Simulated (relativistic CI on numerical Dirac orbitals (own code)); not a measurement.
**Level scheme of Ds84+**

Computed by Dirac-Coulomb-Breit CI, KLI orbitals optimised for each configuration, QED by a radiative potential, unscaled Slater integrals (own radial code, finite nucleus).

Configurations in the expansion (outside the closed core [Ne]): 3s2.3p6.3d8, 3s2.3p5.3d9, 3s2.3p4.3d10, 3s.3p6.3d9, 3p6.3d10, 3s.3p5.3d10, 3s2.3p6.3d7.4s, 3s2.3p6.3d7.4p, 3s2.3p6.3d7.4d, 3s2.3p4.3d9.4s, 3s2.3p5.3d8.4s, 3s2.3p6.3d7.4f, 3s2.3p6.3d6.4s2, 3s2.3p4.3d9.4p, 3s2.3p5.3d8.4p, 3s2.3p4.3d9.4d. Levels of other configurations are missing.

The lowest level is 3s2.3p6.3d8 3F_4, with 82 % of that term; Hund's rules for 3s2.3p6.3d8 give 3F with J = 4, in agreement.

```csv
No.,Configuration,Term,J,E (eV),%,Landé g,Lifetime (s)
1,3s2.3p6.3d8,3F,4,0.00,82,1.177,
2,3s2.3p6.3d8,1D,2,16.17,48,1.167,5.82e+00
3,3s2.3p6.3d8,1S,0,52.88,57,,2.33e-02
4,3s2.3p6.3d8,3F,3,438.75,100,1.054,1.01e-09
5,3s2.3p6.3d8,3P,2,455.31,51,1.135,1.78e-09
6,3s2.3p6.3d8,1G,4,460.91,82,1.016,4.06e-09
7,3s2.3p6.3d8,3P,1,465.97,100,1.475,1.36e-09
8,3s2.3p6.3d8,3F,2,889.49,65,0.777,6.89e-10
9,3s2.3p6.3d8,3P,0,931.83,57,,6.32e-10
10,3s2.3p5.3d9,3F°,4,1063.48,100,1.221,3.42e-13
11,3s2.3p5.3d9,1D°,2,1080.92,48,1.174,1.52e-13
12,3s2.3p5.3d9,3D°,3,1107.57,73,1.219,7.74e-14
13,3s2.3p5.3d9,1P°,1,1126.98,58,1.088,1.06e-13
14,3s2.3p5.3d9,3D°,2,1526.86,54,1.043,1.14e-13
15,3s2.3p5.3d9,3F°,3,1541.65,54,1.029,1.14e-13
16,3s2.3p5.3d9,3P°,0,1541.95,100,,1.20e-13
17,3s2.3p5.3d9,3P°,1,1542.37,51,1.020,1.11e-13
18,3s2.3p4.3d10,3P,2,2182.53,67,1.305,5.50e-14
19,3s2.3p4.3d10,1S,0,2218.16,66,,5.25e-14
20,3s2.3p5.3d9,3P°,2,3581.44,48,1.266,5.18e-15
21,3s2.3p5.3d9,3F°,3,3590.54,43,1.079,4.96e-15
22,3s2.3p6.3d7.4s,5F,5,3976.97,51,1.261,1.72e-11
23,3s2.3p6.3d7.4s,3F,4,3983.70,42,1.099,3.72e-12
24,3s2.3p5.3d9,3F°,2,3991.62,74,0.732,1.06e-14
25,3s2.3p6.3d7.4s,3P,2,4003.08,50,1.382,7.12e-12
26,3s2.3p6.3d7.4s,1P,1,4005.76,32,0.976,4.48e-12
27,3s2.3p6.3d7.4s,3D,3,4015.07,49,1.314,5.29e-14
28,3s2.3p6.3d7.4s,1D,2,4019.87,31,1.045,2.83e-13
29,3s.3p6.3d9,3D,3,4029.75,91,1.304,4.81e-15
30,3s.3p6.3d9,1D,2,4051.36,55,1.049,4.51e-15
```

Energies count from the lowest computed level; ° marks odd parity; lifetimes are radiative, by E1, M1, E2, M2 decay to levels of this space only.

The mean weight of the leading LS term, summed over parents, in these 30 levels is 63 %, and that of the leading jj configuration (from the same eigenvectors) 99 %, so jj coupling describes them better and the LS labels are nominal.

At this charge energies of transitions that change n are usually good to better than 1 %, and those within a shell (Δn = 0) to a few per cent.

LS names give the leading component of a level, which can be under half, so a name can repeat, a term be missing and a line seem to break the LS rules.

The calculation behind this took 0.68 s of wall time on one thread (processor not recorded).
